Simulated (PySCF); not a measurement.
Where the electron goes

C₆H₁₃N.
Numbering: `[CH3:1][CH2:2][C@H:3]([CH3:4])[N:5]1[CH2:6][CH2:7]1` (hydrogens: H8, H9, H10 on C1; H11, H12 on C2; H13 on C3; H14, H15, H16 on C4; H17, H18 on C6; H19, H20 on C7)

Cartesian coordinates in Å at the GFN2-xTB level; atoms count from 1:
```
atom  x, y, z in Å
C1    -2.350   -0.897    0.234
C2    -0.976   -0.880   -0.424
C3    -0.069    0.243    0.091
C4    -0.586    1.627   -0.291
N5     1.240    0.070   -0.507
C6     2.160   -0.853    0.101
C7     2.382    0.607    0.181
H8    -2.908   -1.773   -0.090
H9    -2.256   -0.935    1.318
H10   -2.924   -0.013   -0.032
H11   -0.476   -1.833   -0.236
H12   -1.081   -0.771   -1.505
H13   -0.012    0.174    1.195
H14    0.135    2.386    0.002
H15   -0.725    1.683   -1.368
H16   -1.529    1.836    0.205
H17    2.745   -1.450   -0.585
H18    1.861   -1.370    1.009
H19    2.235    1.088    1.144
H20    3.129    1.074   -0.445
```

Theory: TDDFT wB97X-D/def2-SVPD, vertical, gas phase, core orbitals frozen in the response in PySCF.

Kohn–Sham orbitals with the atoms that hold most of them (Löwdin shares over 4%, at most four atoms; ? is withheld):

```tsv
orbital	ε (eV)	atoms
HOMO-3	-11.26	C2 21%, H12 12%, C1 11%, C3 10%
HOMO-2	-10.98	N5 17%, C6 17%, C3 14%, C7 13%
HOMO-1	-10.56	?
HOMO	?	N5 54%, C7 11%, C6 11%, C3 8%
LUMO	2.49	?
LUMO+1	2.88	C6 14%, C7 10%, C1 10%, H18 9%
LUMO+2	2.92	C4 10%, C7 10%, H14 9%, H19 9%
```

Task: Give the leading atoms of the HOMO-1.

Result: C3 (bonded to 2 C, N and H) 17%; C2 (bonded to 2 C and 2 H) 17%; N5 (bonded to 3 C) 15%; C7 (bonded to C, N and 2 H) 10%. By element: carbon 44% or more, nitrogen 15%.

Task: Give the leading atoms of the LUMO.

Result: C1 (bonded to C and 3 H) 16%; C4 (bonded to C and 3 H) 8%; C7 (bonded to C, N and 2 H) 7%; C6 (bonded to C, N and 2 H) 7%.

Task: What is the HOMO energy, and the HOMO–LUMO gap?

Result: ε(HOMO) = -8.59 eV; the gap is 11.07 eV (0.4069 hartree).

Task: How does S1 compare with the orbital gap of 11.07 eV?

Result: S1 is at 7.11 eV (f = 0.040), 3.96 eV below the gap, made of HOMO→LUMO (63%), HOMO→LUMO+1 (31%). 

Next come S2 at 7.44 eV (f 0.0018), HOMO→LUMO+2 (85%); S3 at 7.65 eV (f 0.077), HOMO→LUMO+3 (82%), HOMO→LUMO+6 (8%); S4 at 7.84 eV (f 0.032), HOMO→LUMO+1 (50%), HOMO→LUMO (18%), HOMO→LUMO+4 (17%); S5 at 8.35 eV (f 0.013), HOMO→LUMO+6 (32%), HOMO→LUMO+10 (19%), HOMO→LUMO+4 (16%).

Hardware: Arm Neoverse N1, one thread (shared host). Cost: 1.7 min wall.

One conformer stands for the species.
